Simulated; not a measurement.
A made-up structure of CH$_{4}$BOSi (charge -1), singlet:

B1  (-0.385, 0.900, -0.207)
C2  (0.496, 0.493, 0.898)
O3  (1.190, 0.144, 1.758)
Si4  (-0.398, -1.103, -0.991)
H5  (-1.492, 1.193, 0.178)
H6  (0.802, -0.291, 0.253)
H7  (1.112, -1.391, -0.957)
H8  (-0.695, -1.875, 0.305)
(Å)

It is relaxed with PBE-D4/def2-SVPD and then PBE0-D4/def2-TZVPD. Atoms count as bonded within 1.22 times the sum of their covalent radii (H–H: 0.88 Å). The end point is not checked to be a true minimum.

Q: Does its bonding change? (A judgement: the text doesn't fix the answer.)

A: The calculation gives: Yes. Formed: B1–H6; broken: C2–H6.

Where it ends: The first stage lowers the energy by 4.31 eV in 21 steps. It ends as CH₄BOSi ([O][C][BH2][SiH2]), total charge -1:
```csv
atom,x (Å),y (Å),z (Å)
B1,-0.6676,0.3774,0.4058
C2,0.6904,0.2783,0.9612
O3,1.7662,0.1789,1.3805
Si4,-0.2631,-1.2210,-0.9765
H5,-0.8363,1.4072,-0.2016
H6,-1.5090,0.0268,1.1976
H7,1.0899,-0.7388,-1.5247
H8,0.3592,-2.2376,-0.0054
```

Labels in which every atom is bracketed show which atoms are joined, not bond orders.

For scale, one of the runs: PBE0-D4/def2-TZVPD relaxation, 193 basis functions, launched by `dft run in.yaml --threads 2 --pin off --events-out ev --progress --plain --max-ram 4352MiB`. Hardware: 2 CPU threads of an Arm Neoverse V1, shared host. Wall time about 31 s.
